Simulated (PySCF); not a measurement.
C8H10OSi2.
Numbering: `[SiH3:1][O:2][c:3]1[cH:4][cH:5][cH:6][c:7]2[c:8]1[CH:9]=[CH:10][SiH2:11]2` (hydrogens: H12, H13, H14 on Si1; H15 on C4; H16 on C5; H17 on C6; H18 on C9; H19 on C10; H20, H21 on Si11)

Geometry (PBE0-D3(BJ)/def2-SVP, Å), atoms numbered from 1 in this order:
```xyz
21
C8H10OSi2 angstrom
Si     3.7212    0.5023   -0.7731
O      2.0445    0.5937   -0.7954
C      1.1394   -0.2076   -0.1897
C      1.5076   -1.3267    0.5675
C      0.5373   -2.1232    1.1709
C     -0.8197   -1.8200    1.0300
C     -1.1976   -0.7107    0.2800
C     -0.2205    0.1036   -0.3344
C     -0.7341    1.2503   -1.1014
C     -2.0738    1.4182   -1.1483
Si    -2.8675    0.0431   -0.1596
H      4.1773    1.6590   -1.5853
H      4.1857   -0.7823   -1.3756
H      4.2321    0.6013    0.6262
H      2.5653   -1.5782    0.6860
H      0.8482   -2.9912    1.7574
H     -1.5691   -2.4550    1.5090
H     -0.0182    1.9129   -1.5971
H     -2.5306    2.2442   -1.6971
H     -3.7429   -0.8697   -0.9585
H     -3.6497    0.5018    1.0302
```

Level of theory: TDDFT B3LYP/def2-SVPD, vertical, gas phase, core orbitals frozen in the response (PySCF 2.14.0, density-fitted response routines).

Kohn–Sham orbitals with the atoms that hold most of them (Löwdin shares over 4%, at most four atoms; ? is withheld):

| orbital | ε (eV) | atoms |
| --- | --- | --- |
| LUMO+2 | -0.17 | Si1 39%, H13 12%, H14 12%, H12 12% |
| LUMO+1 | -0.49 | C3 20%, C6 19%, C7 12%, C4 11% |
| LUMO | ? | ? |
| HOMO | -6.19 | C10 17%, C8 15%, C3 12%, C5 12% |
| HOMO-1 | -6.85 | ? |
| HOMO-2 | -8.40 | C9 22%, C10 14%, C8 13%, Si11 10% |
| HOMO-3 | -8.47 | C7 26%, Si11 19%, C10 10%, C8 8% |

(1) Give the leading atoms of the LUMO.

(2) Give the leading atoms of the HOMO-1.

(3) What is the LUMO energy, and the HOMO–LUMO gap?

Results:

(1) C10 (bonded to C, Si and H) 16%; C9 (bonded to 2 C and H) 16%; C7 (bonded to 2 C and Si) 12%; C8 (bonded to 3 C) 12%.

(2) C4 (bonded to 2 C and H) 22%; C7 (bonded to 2 C and Si) 21%; C6 (bonded to 2 C and H) 14%; C3 (bonded to 2 C and O) 8%.

(3) ε(LUMO) = -1.62 eV; the gap is 4.57 eV (0.1678 hartree).

**Question.** The HOMO–LUMO gap is 4.57 eV. Where does the response calculation put the lowest singlet, and from which orbitals?

**Answer.** S1 is at 4.00 eV (f = 0.119), 0.57 eV below the gap, made of HOMO→LUMO (90%). Without the coupling terms of the response equations the lowest excitation would equal the gap.

**Question.** Give energy, strength and leading configuration of S1, S2 and S4, and follow the Löwdin shares of the leading atoms from the occupied to the empty orbital.

**Answer.** 
- S1 (4.00 eV, f 0.119), HOMO→LUMO (90%): C10 17% → 16%, C8 15% → 12%, C9 at most 12% → 16%
- S2 (4.56 eV, f 0.015), HOMO-1→LUMO (87%): C4 22% → at most 12%, C7 21% → 12%, C10 at most 8% → 16%, C9 at most 8% → 16%
- S4 (5.33 eV, f 0.283), HOMO→LUMO+1 (78%): C10 17% → at most 12%, C8 15% → at most 12%, C3 12% → 20%, C6 at most 12% → 19%

Löwdin shares depend on the basis, the more so with diffuse functions.

On one thread of an Arm Neoverse V1, no GPU, shared host, this took 2.1 min wall and 1.3 GiB of memory at its peak.

One conformer stands for the species.
